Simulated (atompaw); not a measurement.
How hard is this curium (Cm) PAW (atompaw) potential?

curium (Cm), PAW, made with atompaw 4.2.0.5 (LDA (PW92), scalar-relativistic). Core [Xe] 4f14 5d10, reference 5f7 6s2 6p6 6d2 7s1 7p0. Waves: 6s (bound); 7s (bound); 6p (bound); 7p (bound, empty); 6d (bound); 6d channel at 1.9 Ry; 5f (bound); 5f channel at 3.2 Ry. Local part: bessel scheme, radius 2.35 bohr. Core correction: smooth core density matched at 2.30 bohr. Augmentation charge: besselshape compensation charge, radius 2.80 bohr; PAW radius 3.00 bohr; waves and projectors: bloechl.

The pseudo-atom Hamiltonian at the reference potential is diagonalised in spherical Bessel functions j_l(qr) that vanish at 20 bohr, with q² up to the cutoff. All-electron valence levels (Ry): 6s -4.0795, 7s -0.3283, 6p -1.8659, 7p -0.0834, 6d -0.1329, 5f -0.4545.

Problem. How do the lowest levels (Ry) of each channel move with the cutoff, and are there ghosts?

Solution.

```
cutoff (Ry)     s #1     s #2     p #1     p #2    p #3     d #1    d #2     f #1  Σ f·Δε (mRy)
          8  -4.0349  -0.3237  -1.8117  -0.0764  0.0501  -0.1246  0.0497  -0.1553        2529.8
         12  -4.0750  -0.3282  -1.8595  -0.0824  0.0478  -0.1324  0.0489  -0.3708         634.1
         18  -4.0793  -0.3283  -1.8656  -0.0833  0.0475  -0.1328  0.0488  -0.4391         109.4
         25  -4.0795  -0.3283  -1.8659  -0.0833  0.0475  -0.1328  0.0488  -0.4523          15.4
         35  -4.0795  -0.3283  -1.8659  -0.0833  0.0475  -0.1328  0.0488  -0.4544           0.8
         45  -4.0795  -0.3283  -1.8659  -0.0833  0.0475  -0.1328  0.0488  -0.4545           0.0
        400  -4.0795  -0.3283  -1.8659  -0.0833  0.0475  -0.1328  0.0488  -0.4545           0.0
```

Result: no extra level below or beside the all-electron valence levels (s, p, d, f tested); 10 mRy is reached at 30 Ry and 1 mRy at 35 Ry.

The atompaw run behind this took 11 s of wall time on one thread (processor not recorded).
